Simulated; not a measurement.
Values are calculated unless marked as measured or tabulated.
Ionisation of neutral fermium, [Rn] 5f12 7s2, to [Rn] 5f12 7s1 as the strength of local exchange is varied. Code: a radial shooting solver on a logarithmic mesh with Libxc functionals. Model: scalar-relativistic Kohn-Sham, Slater X-alpha exchange (alpha = 2/3 is LDA exchange), no correlation, spin-polarised, spherical densities, finite nucleus; open shells are filled with parallel spins first (spin-orbit coupling, left out, can overturn this in heavy ions); Fermi nuclear charge, rms radius 5.89 fm (estimated from 0.836 A^(1/3) + 0.57 fm).

alpha  E(Fm) (hartree)  exchange (hartree)  IE (eV)  -e of the level emptied (eV)  <r> of it (bohr)
0.667      -34665.5982           -523.3418    5.670                    3.335 (7s)             3.937
0.792      -34764.7736           -623.3185    6.255                    3.941 (7s)             3.800
0.81       -34779.0798           -637.7640    6.342                    4.032 (7s)             3.781
0.926      -34871.4256           -731.1511    6.920                    4.642 (7s)             3.665
1.021      -34947.2471           -808.0108    7.415                    5.169 (7s)             3.575

NIST Atomic Spectra Database: 6.5 +/- 0.07 eV (semi-empirical). The Delta-SCF value meets it near alpha = 0.84. Open shells are spherical and high-spin; term and fine-structure splittings are not resolved. Spin-orbit splitting is averaged out at the scalar-relativistic level.

Timing: 10 timed runs behind this took 0.34 to 0.38 s of wall time each (median 0.35 s), on one thread (processor not recorded).
